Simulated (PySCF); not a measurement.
**The third ionisation energy along group 16**

Calculated with PySCF 2.14 from differences of total energies of unrestricted determinants, without spin-orbit coupling. Values in eV. The last column holds reference values (NIST; (s) semi-empirical, (t) theoretical, else measured). Unmarked ones compare directly (S terms, centres of terms, or small fine structure); those marked * lie between the lowest fine-structure levels and include a spin-orbit shift.

```csv
element,configurations,UHF,PBE,MP2 (valence),SCS-MP2 (valence),CCSD (valence),CCSD(T) (valence),reference
"O (cc-pVDZ, non-relativistic)",[He] 2s2 2p2 → [He] 2s2 2p1,54.626,n/a,54.764,54.661,54.513,54.516,54.936 (s) *
"S (cc-pV(D+d)Z, non-relativistic)",[Ne] 3s2 3p2 → [Ne] 3s2 3p1,34.129,34.841,34.454,34.373,34.489,34.498,34.86 ± 0.04 (s) *
"Se (cc-pVDZ-PP with ECP10MDF, ECP)",[Ar] 3d10 4s2 4p2 → [Ar] 3d10 4s2 4p1,30.962,31.466,31.222,31.161,31.253,31.258,31.697 ± 0.019 *
"Te (cc-pVDZ-PP with ECP28MDF, ECP)",[Kr] 4d10 5s2 5p2 → [Kr] 4d10 5s2 5p1,26.918,27.478,27.133,27.081,27.163,27.168,27.84 ± 0.04 *
"Po (cc-pVDZ-PP with ECP60MDF, ECP)",[Xe] 4f14 5d10 6s2 6p2 → [Xe] 4f14 5d10 6s2 6p1,25.551,26.089,25.727,25.682,25.757,25.760,27.3 ± 0.7 (s) *
```

For Po a determinant mixes LS terms or the coupling is close to jj, so these rows are model values.

"Valence" correlates the outer s and p shells and, in groups 3 to 12 and the f block, the outer d or f shell, open or full, or the next shell where the ion has no valence electron left; the wider scheme adds the next inner shell.
